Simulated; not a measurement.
Problem. The fermium ion Fm54+, [Kr] 4d10. All-electron calculation, non-relativistic Kohn-Sham, exchange-only PBE, spin-polarised, spherical densities, point nucleus. Program: a radial shooting solver on a logarithmic mesh with Libxc functionals. Every spin shell is full or empty, so the densities are truly spherical. Functionals are evaluated on that one density, not self-consistently. Rank these orbital-free kinetic functionals by their error against the exact value of the orbitals, and give that value: Thomas-Fermi, TF + vW, LC94, APBEK, revAPBEK, Perdew 92, Thakkar, Pearson, PG1, Ernzerhof.

Solution. Exact: 29205.6 hartree. From best to worst, with 100 (|E| - |E exact|)/|E exact| (equal figures are ties): revAPBEK -0.01, APBEK -0.15, LC94 -0.17, Ernzerhof -0.62, Perdew 92 -0.85, Thakkar -0.97, Pearson -1.05, Thomas-Fermi -4.82, PG1 +12.39, TF + vW +30.77.

Time and hardware: the calculation behind this needed 0.16 s on one thread (processor not recorded).
